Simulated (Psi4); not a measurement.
MP2, SCS-MP2 and SOS-MP2 from spin components

System: singlet silylene (H2Si), singlet, at a GFN2-xTB geometry. Level: MP2/6-311G** (Psi4). Sums are taken with unrounded values, so a last digit can differ.

Psi4 was given this input:
```
memory 2 GB

molecule mol {
0 1
  Si   -0.006668   -0.002780    0.122759
  H     0.047787    1.131724   -0.834069
  H     0.045568   -1.092808   -0.884561
}

set basis 6-311g**
set reference rhf

energy('mp2')
print_variables()
```

It gave an SCF energy of -290.022320 Eh, a same-spin correlation energy of -0.042111 Eh and an opposite-spin one of -0.169271 Eh.

Question: Work out the MP2, SCS-MP2 (6/5 and 1/3) and SOS-MP2 (1.3 and 0) correlation and total energies.

Answer: MP2: -0.169271 + (-0.042111) = -0.211382 Eh, total -290.233702 Eh, as the program printed. SCS-MP2: 1.2 × (-0.169271) + (-0.042111)/3 = -0.217162 Eh, total -290.239482 Eh. SOS-MP2: 1.3 × (-0.169271) = -0.220052 Eh, total -290.242373 Eh. Opposite spins carry 80 % of the MP2 correlation; same-spin pairs are already kept apart by exchange.
